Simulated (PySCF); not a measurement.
Spinor energies of No⁵⁶⁺ (nobelium, charge +56)

Start: [Kr] 4d10. Calculated with PySCF 2.14 in an uncontracted even-tempered set (16 s from 9.2 bohr⁻², ratio 2.8; 14 p from 12 bohr⁻², ratio 2.8; 9 d from 12 bohr⁻², ratio 2.8; 3 f from 52 bohr⁻², ratio 3): generalised Hartree-Fock with the X2C-1e Hamiltonian and a Gaussian nucleus; one run each with spin-orbit coupling (SO) switched off, then screened by Boettger's factors.

| spinor shell | electrons | ε, spin-free (eV) | ε, screened SO (eV) | weight of nominal j (screened SO) | rms radius, screened SO (bohr) |
| --- | --- | --- | --- | --- | --- |
| 1s1/2 | 2 | -153208.4 | -153053.2 | 1.000 | 0.0129 |
| 2s1/2 | 2 | -32412.4 | -32363.3 | 1.000 | 0.0526 |
| 2p1/2 | 2 | -26509.3 | -31399.2 | 1.000 | 0.0435 |
| 2p3/2 | 4 | -26509.3 | -24926.5 | 1.000 | 0.0545 |
| 3s1/2 | 2 | -10672.5 | -10656.7 | 1.000 | 0.134 |
| 3p1/2 | 2 | -9041.1 | -10220.1 | 1.000 | 0.126 |
| 3p3/2 | 4 | -9041.1 | -8643.3 | 1.000 | 0.147 |
| 3d3/2 | 4 | -7819.0 | -7994.6 | 1.000 | 0.126 |
| 3d5/2 | 6 | -7819.0 | -7694.3 | 1.000 | 0.132 |
| 4s1/2 | 2 | -4737.9 | -4732.6 | 1.000 | 0.276 |
| 4p1/2 | 2 | -4147.7 | -4533.2 | 1.000 | 0.273 |
| 4p3/2 | 4 | -4147.7 | -4015.4 | 1.000 | 0.312 |
| 4d3/2 | 4 | -3668.1 | -3725.2 | 1.000 | 0.294 |
| 4d5/2 | 6 | -3668.1 | -3627.4 | 1.000 | 0.303 |

| quantity | spin-free | screened SO |
| --- | --- | --- |
| E (hartree) | -34222.96525 | -34401.45894 |
| M_J | 0 | 0 |
| ⟨J²⟩ | 0.000 | 0.000 |
| ⟨L²⟩ | 0.000 | 0.393 |
| ⟨S²⟩ | 0.000 | 0.393 |

Breit and QED terms are absent; they matter most for the inner s and p1/2 levels.

Densities and radii are taken from the X2C orbitals without a picture-change correction, which distorts them close to the nucleus.

Without spin-orbit coupling the j labels of p, d and f shells carry no meaning; the spin-free column gives the mean over the occupied spinors of each nl shell.
